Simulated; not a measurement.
A structure relaxed at r2SCAN-D4/def2-SVP, charge 0, singlet:

```tsv
atom	x (Å)	y (Å)	z (Å)
Os1	-0.017	0.044	0.198
C2	0.873	-1.060	1.907
C3	1.931	-0.588	1.060
C4	1.760	-1.187	-0.230
C5	0.596	-2.042	-0.173
C6	0.056	-1.964	1.151
H7	0.715	-0.776	2.948
H8	2.721	0.105	1.346
H9	2.404	-1.042	-1.097
H10	0.210	-2.651	-0.990
H11	-0.823	-2.494	1.518
C12	-0.944	1.166	-1.401
B13	-0.320	0.197	-2.409
C14	-0.101	2.067	-0.626
C15	-0.597	2.129	0.713
C16	-1.761	1.289	0.798
C17	-1.984	0.708	-0.489
H18	-0.952	-0.765	-2.789
H19	0.752	0.460	-2.911
H20	0.785	2.575	-1.006
H21	-0.168	2.702	1.536
H22	-2.358	1.121	1.695
H23	-2.777	0.005	-0.747
```

(1) Give its formula and point group.

(2) Summarise the bond lengths by kind (pairs closer than 1.2 times the sum of covalent radii, bridged metal pairs left out).

## Answers

(1) C₁₀H₁₁BOs. Point group Cs (tolerance 0.1 Å).

(2) 10 × C–C 1.43 to 1.46 Å; 10 × C–Os 2.16 to 2.22 Å; 1 × B–Os 2.63 Å; 1 × B–C 1.53 Å; 9 × C–H 1.09 Å; 2 × B–H 1.21 Å. The metal has 11 neighbours: C 2.22 Å, C 2.22 Å, C 2.20 Å, C 2.21 Å, C 2.22 Å, C 2.16 Å, B 2.63 Å, C 2.19 Å, C 2.22 Å, C 2.22 Å, C 2.19 Å.

In the def2 sets Os takes a core potential; there is no spin–orbit coupling.

The r2SCAN-D4/def2-SVP relaxation behind this (23 atoms in its input) took 47 s on one NVIDIA H100 GPU, with 2 threads of AMD EPYC 7R13. Launch command: `dft run in.yaml --threads 2 --pin off --events-out ev --progress --plain --max-ram 32768MiB --backend cuda --devices 0, --max-vram 18GiB`. The host and GPU were shared with other jobs. The program was a development build.
